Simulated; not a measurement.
`C[N]1[AlH][CH]1[SiH3]` + `C#CO` → `C#CO[SiH3]` + `C[N]1[CH2][AlH]1`  (ligand exchange at the Si–C bond)

Calculated with an electronic-structure code (gas phase, PBE0-D4/def2-TZVP geometries, no zero-point term in ΔE). CBS: MP2 limit from def2 TZ/QZ plus the TZ coupled-cluster correction, frozen cores. This one scheme is used for every species. One conformer a species, not always the lowest.

```json
{"species": "`C[N]1[AlH][CH]1[SiH3]`", "CCSD(T)/CBS(def2) energy (Eh)": "-666.65729"}
{"species": "`C#CO`", "CCSD(T)/CBS(def2) energy (Eh)": "-152.38380"}
{"species": "`C#CO[SiH3]`", "CCSD(T)/CBS(def2) energy (Eh)": "-442.69805"}
{"species": "`C[N]1[CH2][AlH]1`", "CCSD(T)/CBS(def2) energy (Eh)": "-376.37499"}
```

(1) Work out ΔE.

Largest T1 diagnostic among the species: 0.015.

Results:

(1) ΔE = (-442.69805) + (-376.37499) − (-666.65729) − (-152.38380) = -0.03195 Eh = -0.87 eV.

Leaving LDA and LC-ωPBE aside and taking each functional with its dispersion term where it has one, the values, not all of them listed here, spread over 0.23 eV, from B2PLYP to revPBE-D4. LDA lies +0.05 eV from PBE without D4. In def2-TZVPP, CCSD(T) changes the Hartree–Fock value by +0.23 eV (the triples alone add +0.04 eV) and MP2 changes it by +0.20 eV. From BLYP to BHLYP (50 % exact exchange), in def2-TZVPP and without D4, ΔE moves by −0.07 eV.

Wall-clock times of runs on species here (5 to 13 atoms): revPBE-D4/def2-TZVPP single point (4 runs), 0.4 to 3.2 s each; PBE0-D4/def2-TZVP vibrational analysis (4 runs), 10 s to 4.5 min each. They ran on 2 to 4 threads of Arm Neoverse V2 (where recorded). Some hosts were shared, so the times are rough. The program was a development build.
